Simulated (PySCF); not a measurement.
Problem. Write Cartesian coordinates for `C=CC1=C[C@@H](F)[C@@H](CC)C1` as optimised with PBE0-D3(BJ)/def2-SVP.

Solution. 
```xyz
23
C9H13F angstrom
C      3.1550   -1.7057   -0.5321
C      2.8932   -0.4007   -0.3751
C      1.5617    0.1780   -0.2974
C      1.2928    1.4933   -0.1798
C     -0.1782    1.7558   -0.2099
F     -0.5396    2.2364   -1.4661
C     -0.7976    0.3761    0.0526
C     -2.1654    0.1801   -0.5831
C     -2.7982   -1.1614   -0.2490
C      0.2897   -0.6255   -0.3716
H      4.1824   -2.0722   -0.5918
H      2.3564   -2.4486   -0.6113
H      3.7262    0.3075   -0.3052
H      2.0420    2.2876   -0.1476
H     -0.5192    2.5151    0.5142
H     -0.9020    0.2977    1.1496
H     -2.8309    0.9972   -0.2560
H     -2.0655    0.2952   -1.6744
H     -2.1794   -2.0005   -0.6046
H     -2.9271   -1.2853    0.8385
H     -3.7893   -1.2642   -0.7160
H      0.3178   -1.5161    0.2755
H      0.1344   -0.9881   -1.4040
```

Any rigid rotation of these coordinates is as good. Atoms count from 1 in this order. The 5-membered ring C3–C4–C5–C7–C10 has internal angles of 103.6° to 111.5° (sum 534°, against 540° for a flat polygon); it is puckered, 0.11 Å rms from its mean plane, widest ring torsion 23°. The C–C distances run from 1.340 Å (C1=C2, drawn double) to 1.538 Å (C7–C10, drawn single), a spread of 0.198 Å. Of the pairs four or more bonds apart, F6···H18 is among the closest relative to their van der Waals radii: 2.48 Å, 93 % of the sum of Bondi's values.

Bonds between heavy atoms (Å): C1=C2 1.340, C2–C3 1.454, C3=C4 1.348, C4–C5 1.495, C5–F6 1.393, C5–C7 1.535, C7–C8 1.521, C8–C9 1.520, C7–C10 1.538, C3–C10 1.506.

Method used: PySCF, PBE0-D3(BJ)/def2-SVP geometry optimisation, gas phase.

Point group: C1 (no symmetry element, even within 0.4 Å). No frequency check. The numbers are those of one conformer (C1–C2–C3–C4 -178°, C5–C7–C8–C9 -177°, C3–C4–C5–F6 -102°, C4–C5–C7–C8 -151°, C5–C7–C10–C3 22°, C2–C3–C10–C7 168°).

On an x86-64 server with one thread, no GPU (shared host), this took 91 s. That covers the optimisation of the geometry.
